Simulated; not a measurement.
Results of a calculation; reference values are marked as such.
Pu85+, 9 electrons, occupied as [He] 2s2 2p5 (the NIST ground configuration).

Level of theory: Dirac Kohn-Sham, BLYP, spin-unpolarised, spherical densities, finite nucleus; open shells fill j = l - 1/2 first; Fermi nuclear charge, rms radius 5.8948 fm (a radial shooting solver on a logarithmic mesh with Libxc functionals).

Energy parts (Ry):
part                       energy
total                 -36281.8989
kinetic                48279.3967
electron-nucleus      -86097.8635
Hartree                 1893.1936
exchange-correlation    -356.6258

Orbitals (lengths in bohr, moments of r in powers of bohr; <r^-3> diverges for s and p1/2; r(max) is where P^2 peaks):
| orbital | occ. | eigenvalue (Ry) | r(max) | <r^-3> | <r> | <1/r> |
|---|---|---|---|---|---|---|
| 1s1/2 | 2 | -9661.844 | 0.007812 | - | 0.01321 | 127.4 |
| 2s1/2 | 2 | -2337.459 | 0.04654 | - | 0.05375 | 32.99 |
| 2p1/2 | 2 | -2294.496 | 0.03288 | - | 0.04325 | 32.91 |
| 2p3/2 | 3 | -1967.580 | 0.04184 | 40130 | 0.05328 | 23.85 |

The highest occupied level is 2p3/2 at -26770 eV. Summed over all electrons, <r^2> = 0.02255 bohr^2, which gives a Langevin (diamagnetic) susceptibility term of -0.0179 x 10^-6 cm^3/mol. The electron density at the nucleus is 6.929e+06 e/bohr^3. The density falls to 0.001 e/bohr^3 at r = 0.25 bohr. For comparison, the ionisation energy in NIST's Atomic Spectra Database is 26920 eV (theoretical). In exact Kohn-Sham theory the highest level is minus the ionisation energy; the functional's error, spin-orbit coupling or QED terms that a run lacks, the filling of open shells and the uncertainty of a tabulated value can all part the two.

Beside tabulated values, note that spin-unpolarised runs miss the spin-polarisation part of the exchange energy of open shells.

The run behind this took 0.04 s of wall time on one thread (processor not recorded).
